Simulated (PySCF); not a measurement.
InP, triplet, at a GFN2-xTB geometry (such geometries of metal compounds can be far from the true shape) (core potentials on In).

The PySCF input:
```python
from pyscf import gto, scf, dft, solvent

mol = gto.Mole()
mol.atom = '''
    In   -0.000000   -0.000000   -0.613897
    P     0.000000    0.000000    2.005398
'''
mol.basis = 'def2-svp'
mol.ecp = {'In': 'def2-svp'}
mol.charge = 0
mol.spin = 2
mol.verbose = 4
mol.build()

mf = dft.UKS(mol)
mf.xc = 'pbe'
mf = mf.PCM()
mf.with_solvent.method = 'C-PCM'
mf.with_solvent.eps = 7.4257
mf.kernel()
```

Question: What does this run give for the dipole moment, HOMO energy, number of basis functions?

Answer: 
The dipole moment comes out as 2.37 D. The HOMO energy is -4.17 eV. The number of basis functions is 44.

These values belong to the state on which the SCF converged, which isn't shown to be the lowest.
